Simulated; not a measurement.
Vertical singlet–triplet gap (eV) of eight halogen compounds: PBE beside CAM-B3LYP, computed with an electronic-structure code for isolated molecules in the bases named; differences from unrounded values. The eight are the first of their class met in an unordered collection, after screening for sound electronic states; none was chosen by its value. Functionals give these values as differences of separate SCF runs (ΔSCF), EOM-CCSD as a root; each molecule has one DFT geometry for both levels.

```
molecule                                                                  basis  CAM-B3LYP   PBE  difference
--------------------------------------------------------------------  ---------  ---------  ----  ----------
dibromo(difluoro)methane (CBr2F2), SMILES FC(F)(Br)Br                 def2-SVPD       4.79  4.30       -0.49
(1Z)-1-chloro-2-fluorobuta-1,3-diene (C₄H₄ClF), SMILES C=C/C(F)=C/Cl  def2-SVPD       3.13  3.01       -0.11
C3H3F3, SMILES [C@H]1([C@@H]([C@H]1F)F)F                              def2-SVPD       7.07     ?           ?
(1S)-1-bromo-1-chloroethane (C₂H₄BrCl), SMILES C[C@@H](Cl)Br          def2-SVPD       5.47  5.14       -0.33
C₄H₇F, SMILES C=C(F)CC                                                def2-SVPD       4.36     ?           ?
C4H4ClF, SMILES F[C@H]1C=C(Cl)C1                                      def2-SVPD       4.07     ?           ?
C₃H₆Cl₂, SMILES ClC(C)(C)Cl                                           def2-SVPD       6.52  5.91       -0.61
Se(Br)(OMe) (CH3BrOSe), SMILES CO[Se]Br                               def2-SVPD       2.18  2.03       -0.15
```

Q: Complete the blanks. (Estimate from the structure and the level; the computed values follow.)

A: 
- C3H3F3, SMILES [C@H]1([C@@H]([C@H]1F)F)F, PBE: 6.08
- C3H3F3, SMILES [C@H]1([C@@H]([C@H]1F)F)F, difference: -0.99
- C4H4ClF, SMILES F[C@H]1C=C(Cl)C1, PBE: 4.11
- C4H4ClF, SMILES F[C@H]1C=C(Cl)C1, difference: 0.04
- C₄H₇F, SMILES C=C(F)CC, PBE: 4.43
- C₄H₇F, SMILES C=C(F)CC, difference: 0.06

PBE lies below CAM-B3LYP in 6 and above it in 2 of the eight; the mean signed difference is -0.32 and the largest -0.99 eV.
